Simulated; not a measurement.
Valence configurations of the mendelevium ion Md+ (all share [Rn]). Calculated with a radial shooting solver on a logarithmic mesh with Libxc functionals: Dirac Kohn-Sham, BLYP, spin-unpolarised, spherical densities, finite nucleus; open shells fill j = l - 1/2 first; Fermi nuclear charge, rms radius 5.89 fm (estimated from 0.836 A^(1/3) + 0.57 fm). Energies are relative to 5f13 7s1; eigenvalues in eV.

| valence | E (eV) | e(5f5/2) | e(5f7/2) | e(6d3/2) | e(7p1/2) | e(7s1/2) |
|---|---|---|---|---|---|---|
| 5f13 7s1 | 0.000 | -13.115 | -10.975 | - | - | -9.749 |
| 5f12.5 7s1.5 | 1.144 | -16.017 | -13.822 | - | - | -10.441 |
| 5f12.5 7s1 7p0.5 | 3.093 | -16.609 | -14.412 | - | -6.861 | -10.793 |
| 5f13 6d1 | 3.295 | -12.112 | -9.975 | -5.968 | - | - |
| 5f12 7s2 | 3.408 | -19.083 | -16.832 | - | - | -11.128 |
| 5f13 7p1 | 3.697 | -14.304 | -12.160 | - | -6.707 | - |
| 5f12 6d1 7s1 | 5.962 | -17.612 | -15.366 | -7.848 | - | -10.546 |
| 5f12 7s1 7p1 | 7.580 | -20.227 | -17.973 | - | -7.553 | -11.790 |
| 5f11.5 7s2 7p0.5 | 9.061 | -22.847 | -20.539 | - | -7.719 | -12.130 |
| 5f11 6d1 7s1 7p1 | 17.581 | -24.881 | -22.523 | -10.881 | -7.933 | -12.430 |

NIST lists [Rn] 5f13 7s1 as the ground configuration; this level of theory agrees among the configurations tried. The energies are those of spherical spin-averaged densities, not of single terms.

Cost: 10 timed runs behind this needed 0.18 to 0.2 s of wall time each (median 0.2 s), on one thread (processor not recorded).
